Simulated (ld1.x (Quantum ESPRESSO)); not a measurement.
# oxygen (O): PAW pseudisation with LDA (PZ), scalar-relativistic reference atom.

ld1.x (Quantum ESPRESSO) 7.5 input, shortened:

```
&input
   title='O', zed=8., rel=1, dft='PZ', iswitch=3,
   config='[He] 2s2 2p4 3d-2'
 /
 &inputp
   pseudotype=3, lpaw=.true., tm=.true., lloc=-1, rcloc=1.00,
   nlcc=.false.,
   which_augfun='BESSEL', rmatch_augfun=0.35
 /
6
1S  1  0   2.00   0.00  0.30  0.35  0.0
2S  2  0   2.00   0.00  0.30  0.35  0.0
2P  2  1   4.00   0.00  1.15  1.60  0.0
2P  2  1   0.00   2.25  1.15  1.60  0.0
3D  3  2  -2.00   0.05  1.35  1.55  0.0
3D  3  2  -2.00   2.10  1.35  1.55  0.0
 &test
   configts(1)='1s2 2s2 2p4'
 /
```

All-electron outer shells of the reference configuration (LDA (PZ), scalar-relativistic, ld1.x):

```
shell  level (eV)  outermost node (bohr)  outermost maximum (bohr)
   1s     -510.89                      –                      0.13
   2s      -23.75                   0.28                      0.88
   2p       -9.20                      –                      0.82
```

What the tests gave:

```
Configuration tests                       : test run stopped at test 4 of 9 (negative rho), 1 before it not solved
Lowest eigenvalue of the overlap operator : 0.22 (d channel)
```

A Bessel basis up to 400 Ry misses an occupied level by 0.13 Ry, so cutoffs and ghosts were not judged.

Generation and tests took about 3.3 s on one core of a shared server CPU.
